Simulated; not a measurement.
The same substitution along the group F, Cl, Br.

Computed with an electronic-structure code on PBE0-D4/def2-TZVP structures; ΔE is electronic, products minus reactants. CBS: MP2 limit from def2 TZ/QZ plus the TZ coupled-cluster correction, frozen cores. Functionals use def2-TZVPP. For Br outer-core shells are correlated without core-valence functions, which leaves a few kJ/mol of doubt a bond. Scalar relativity is left out up to krypton. Each species was taken in one conformer, which may not be the lowest.

| reaction | CCSD(T)/CBS(def2) (eV) |
| --- | --- |
| `COC(O)F` + `[SiH3]C1BN1` → `CN1BC1[SiH3]` + `OC(O)F` | ? |
| `COC(O)Cl` + `[SiH3]C1BN1` → `CN1BC1[SiH3]` + `OC(O)Cl` | -0.31 |
| `COC(O)Br` + `[SiH3]C1BN1` → `CN1BC1[SiH3]` + `OC(O)Br` | -0.31 |

(1) Fill in the missing values. (Best estimate.)

Largest T1 diagnostic: 0.014, for `[SiH3]C1BN1`.

## Answers

(1) The calculation gave: `COC(O)F` + `[SiH3]C1BN1` → `CN1BC1[SiH3]` + `OC(O)F`: -0.33 eV.

Wall times of runs on species here (7 to 13 atoms): PBE0-D4/def2-TZVPP single point (8 runs), 2 to 3.6 s each; CCSD(T)/def2-TZVPP single point (8 runs), 44 s to 4.1 min each. They ran on 2 to 4 threads of Arm Neoverse V1 or Arm Neoverse V2. The hosts were shared, and the program was a development build.
